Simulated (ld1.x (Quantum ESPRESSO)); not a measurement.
## Pseudopotential generation for Pu (Z = 94): RRKJ, BLYP, fully relativistic.

Pu (Z = 94), norm-conserving RRKJ (Kleinman–Bylander form), made with ld1.x (Quantum ESPRESSO) 7.5 (BLYP, fully relativistic). Core [Xe] 4f14 5d10, reference 5f5 6s2 6p6 6d1 7s2 7p0. Waves: 6p (bound): rc 1.90 bohr; 6d (bound): rc 3.20 bohr; 5f (bound): rc 1.70 bohr; 6s (bound): rc 2.15 bohr. Local part: the s channel. Core correction: a·sin(br)/r model core, default radius (core density twice the valence density).

Open shells are filled in proportion to 2j + 1 (rel_dist='average').

Occupied shells without a wave of their own: 7s. They enter only through the test configuration that unscreens the potential, and ld1.x also counts them in the model core charge.

All-electron outer shells of the reference configuration (BLYP, scalar-relativistic, ld1.x):

| shell | level (eV) | outermost node (bohr) | outermost maximum (bohr) |
| --- | --- | --- | --- |
| 5p | -227.15 | 0.39 | 0.67 |
| 5d | -109.91 | 0.41 | 0.76 |
| 6s | -51.81 | 0.75 | 1.29 |
| 6p | -24.46 | 0.85 | 1.54 |
| 5f | -4.90 | 0.42 | 0.98 |
| 7s | -4.25 | 1.67 | 3.34 |
| 6d | -2.04 | 1.02 | 2.33 |
| 7p | -1.03 | 2.13 | 4.99 |

Q: Does the generator finish with these settings?

A: No. ld1.x (Quantum ESPRESSO) 7.5 stopped with "compute_phi: phi has nodes before r_c": the RRKJ expansion in Bessel functions gave a pseudo-wave with a node inside its radius. Before that it printed "This function has    1 nodes for 0 < r <    1.881".

Run time: the run behind this lasted 0.47 s of wall time on one thread (processor not recorded).
